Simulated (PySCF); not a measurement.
Order these species by their calculated properties.

Each SMILES stands for a single optimised conformer of the isolated species, non-relativistic unless stated. Electronic properties by PySCF.

Dipoles, sizes and rotational constants follow the conformer. The torsions of the flexible species, by atom-mapped SMILES:
- `[CH3:1][CH2:2][C:3]1=[CH:4][CH:5][CH:6]=[CH:7][CH2:8]1`: C1–C2–C3–C4 107°
- `[CH:1]#[C:2][CH:3][C:4]([C:5](=[O:6])[OH:7])=[C:8]([Cl:9])[Cl:10]`: C2–C3–C4–C5 0°, C3–C4–C5–O6 -133°, H–O7–C5–C4 -178°
- `[F:1][C@@H:2]([Cl:3])[SiH2:4][CH2:5][Cl:6]`: F1–C2–Si4–C5 176°, C2–Si4–C5–Cl6 -63°

Question: Rank by isotropic g value, highest first (unrestricted B3LYP/pcH-1, mean-field spin–orbit at GFN2-xTB geometries).
A. `CCC1=C[CH]C=CC1` [radical]
B. `C#C[CH]C(C(=O)O)=C(Cl)Cl` [radical]
C. `C1C=[C]C(C)(C=1C)C` [radical]
D. `C1C(=C(CC=[C]1)C)C` [radical]

Answer: B (2.00550), A (2.00265), D (2.00227), C (2.00213).

Question: Rank by smallest rotational constant, lowest first (GFN2-xTB).
A. `C#C[CH]C(C(=O)O)=C(Cl)Cl` [radical]
B. `F[C@@H](Cl)[SiH2]CCl`
C. `CC1=CC=[C]C1(C)C` [radical]
D. `Cl[Si@H]1[Si@H]([Si@H](Cl)[Si@H]1C)Cl`

Answer: D (0.360 GHz), A (0.511 GHz), B (0.901 GHz), C (1.674 GHz).

Run times: 6 timed runs behind this (inputs of 11 to 19 atoms) took 55 s to 2.4 min of wall time each (median 96 s), on one thread of various Arm Neoverse processors (where recorded). Some hosts were shared, so the times are rough.
